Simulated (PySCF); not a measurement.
Hg (SMILES [Hg]), singlet (core potentials on Hg).

The PySCF input:
```python
from pyscf import gto, scf, dft

mol = gto.Mole()
mol.atom = '''
    Hg    0.000000    0.000000    0.000000
'''
mol.basis = 'def2-tzvp'
mol.ecp = {'Hg': 'def2-tzvp'}
mol.charge = 0
mol.spin = 0
mol.verbose = 4
mol.build()

mf = dft.RKS(mol)
mf.xc = 'tpss'
mf.kernel()
```

### Question
What does this run give for the number of basis functions, HOMO energy, total energy, HOMO-LUMO gap?

### Answer

* **number of basis functions**: 43
* **HOMO energy**: -6.70 eV
* **total energy**: -153.4779 Eh
* **HOMO-LUMO gap**: 5.84 eV
